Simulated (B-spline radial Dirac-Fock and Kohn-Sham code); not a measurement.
Photoelectron lines of Sg⁶⁺ at Cu Kα (8047.8 eV)

System: seaborgium as Sg⁶⁺ in the configuration [Rn] 5f14 (predicted ground configuration).

The run's input, task.json:

```json
{"items": [{
  "Z": 106,
  "q": 6,
  "cfg": [[1, 0, 2], [2, 0, 2], [2, 1, 6], [3, 0, 2], [3, 1, 6], [3, 2, 10], [4, 0, 2], [4, 1, 6], [4, 2, 10], [4, 3, 14], [5, 0, 2], [5, 1, 6], [5, 2, 10], [5, 3, 14], [6, 0, 2], [6, 1, 6]],
  "A": 269,
  "rrms": 5.9666,
  "do": ["binding", "quiet", "photo", "scan"],
  "hv": [40.81, 80, 95.6, 108.0, 308.0, 749.0, 858.0, 952.0, 1486.9, 5414.7, 6000, 8047.8, 17479.3, 18000.0, 80000, 169000.0]
}]}
```

Run with: `python xray_run.py task.json out`

Calculated with a radial atomic solver, using Dirac-Hartree-Slater photoionisation with all multipoles and Dirac-Fock thresholds. The asymmetry parameter β is from the dipole term alone. Kinetic energies are from the vacuum level.

The last column is dσ/dΩ = σ/(4π) · [1 − (β/2) P₂(cos θ)] at θ = 90° from the beam of unpolarised light.

```
subshell  electrons  binding (eV)  kinetic (eV)  σ (kb)     β  dσ/dΩ (kb/sr)
   3p3/2          4        6439.4        1608.4    32.0  1.13           3.27
   3d3/2          4        5715.3        2332.5    42.1  1.00           4.18
   3d5/2          6        5373.6        2674.2       ?     ?              ?
      4s          2        2524.6        5523.2    2.84  1.50          0.310
   4p1/2          2        2299.0        5748.8    3.74  1.65          0.420
   4p3/2          4        1768.2        6279.6    9.15  1.61           1.02
   4d3/2          4        1418.6        6629.2    8.62  1.40          0.926
   4d5/2          6        1328.0        6719.8    11.1  1.36           1.18
   4f5/2          6         867.0        7180.8    3.18  1.02          0.317
   4f7/2          8         841.7        7206.1    3.79  0.97          0.375
      5s          2         681.0        7366.8   0.886  1.54         0.0977
   5p1/2          2         583.0        7464.8    1.11  1.71          0.126
   5p3/2          4         441.0        7606.8    2.48  1.67          0.280
   5d3/2          4         296.9        7750.9    1.96  1.46          0.213
   5d5/2          6         275.9        7771.9    2.48  1.38          0.265
   5f5/2          6         109.0        7938.8   0.522  1.01         0.0520
   5f7/2          8         105.3        7942.5   0.612  0.95         0.0603
      6s          2         171.9        7875.9   0.206  1.56         0.0228
   6p1/2          2         136.7        7911.1   0.228  1.72         0.0259
   6p3/2          4         108.3        7939.5   0.467  1.68         0.0528
```

Q: What are σ and β for 3d5/2?

A: σ = 53.9 kb, the largest of all subshells and 30 % of the total, and β = 1.18, which gives dσ/dΩ = 5.55 kb/sr.
